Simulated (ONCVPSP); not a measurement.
**Pseudopotential generation for gallium: ONCV, PBE, scalar-relativistic.**

```json
{
  "Element": "Ga (Z = 31)",
  "Generator": "ONCVPSP 4.0.1",
  "Type": "optimised norm-conserving Vanderbilt (ONCV)",
  "Functional": "PBE",
  "Relativity": "scalar-relativistic",
  "Frozen core": "[Ar]",
  "Valence charge": "13",
  "Reference configuration": "3d10 4s2 4p1",
  "Partial waves": "4s: rc 1.45 bohr, ncon 3, nbas 7, qcut 4.4 1/bohr, 2 projectors, debl 0.9 Ha; 4p: rc 2.05 bohr, ncon 3, nbas 7, qcut 3.6 1/bohr, 2 projectors, debl 1.9 Ha; 3d: rc 1.00 bohr, ncon 4, nbas 9, qcut 17.5 1/bohr, 2 projectors, debl 3.7 Ha",
  "Local potential": "polynomial inside 0.70 bohr (lpopt 4, dvloc0 0 Ha)",
  "Core correction": "Teter function, fcfact 2.25, rcfact 1.65"
}
```

All-electron outer shells of the reference configuration (PBE, scalar-relativistic, ld1.x):

| shell | level (eV) | outermost node (bohr) | outermost maximum (bohr) |
| --- | --- | --- | --- |
| 3s | -148.13 | 0.27 | 0.56 |
| 3p | -98.86 | 0.24 | 0.56 |
| 3d | -19.15 | – | 0.53 |
| 4s | -8.95 | 0.81 | 1.90 |
| 4p | -2.58 | 0.87 | 2.53 |

Results:

```
Cutoffs needed             : 111 Ha and 126 Ha (the cutoffs (Ha) at which the residual kinetic energy of the hardest occupied pseudo-wave falls to 1 and 0.1 mHa per electron)
Ghost test                 : ghosts flagged at negative energy: s at -124.7 eV; GHOST(+) flagged for p at 61.1 eV; a true bound ghost makes a file unfit for plane-wave use
Configuration tests        : 1 of 4 tests not solved or not reliable
rms error of d²Exc/dni dnj : 6.18 mHa without and 2.26 mHa with the model core
```

Generation and tests took about 5.7 s on one core of a shared server CPU.
